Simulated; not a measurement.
Computed with an electronic-structure code on PBE0-D4/def2-TZVP structures; ΔE is electronic, products minus reactants. CCSD(T)/CBS adds triple-zeta CCSD(T) − MP2 to the extrapolated MP2 energy (def2 sets, frozen cores). DFT in def2-TZVPP. For Ga outer-core shells are correlated without core-valence functions, which leaves a few kJ/mol of doubt a bond. Scalar relativity is left out up to krypton. Each species was taken in one conformer, which may not be the lowest.

`CS[SiH](O)S` + `[SiH3][GaH2]` → `CS[SiH2]O` + `S[SiH2][GaH2]`  (redistribution)

(1) Is it downhill or uphill in electronic energy at CCSD(T)/CBS, and by how much? (An estimate is asked.)

(2) What do these levels give: PBE-D4, ωB97M-V, PBE, HF/CBS(def2), MP2/CBS(def2), CCSD/CBS(def2)? (Estimate.)

Largest T1 diagnostic among the species: 0.013.

## Answers

(1) Computed: Uphill: ΔE = +0.12 eV.

(2) The program gave: PBE-D4 0.12, ωB97M-V 0.14, PBE 0.11, HF/CBS(def2) 0.10, MP2/CBS(def2) 0.12, CCSD/CBS(def2) 0.12 eV.

Wall times of runs on species here: CCSD(T)/def2-TZVPP single point (4 runs), 14 s to 3.3 min each. They ran on 2 to 4 threads of AMD EPYC 9R45 or Arm Neoverse V1 (where recorded). Some shared hosts; development build.
